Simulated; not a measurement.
Correlation energies from several functionals, in hartree. Species: No [Rn] 5f14 7s2; Te4+ [Kr] 4d10 5s2. Calculated with a radial shooting solver on a logarithmic mesh with Libxc functionals: non-relativistic Kohn-Sham, exchange-only PBE, spin-polarised, spherical densities, point nucleus. Every spin shell is full or empty, so the densities are truly spherical. Functionals are evaluated on that one density, not self-consistently.

| functional | No | Te4+ |
|---|---|---|
| PW92 | -10.970 | -4.7775 |
| PZ | -10.984 | -4.7767 |
| Wigner | -5.5262 | -2.5930 |
| Chachiyo | -10.860 | -4.7178 |
| PBEsol | -7.3589 | -2.9914 |
| LYP | -5.6491 | -2.5128 |
| P86 | -7.4023 | -2.9993 |
| PW91 | -7.0689 | -2.8634 |
| OP (B88) | -5.5633 | -2.4453 |
| TPSS | -6.6087 | -2.6467 |
| revTPSS | -6.6579 | -2.6755 |
| SCAN | -6.6865 | -2.6389 |
| r2SCAN | -6.6930 | -2.6543 |
| B95 | -8.2674 | -3.2644 |
| Tao-Mo | -6.4925 | -2.5584 |

Of two timed runs behind this, the shorter needed 0.24 s of wall time and the longer 0.42 s, on one thread (processor not recorded).
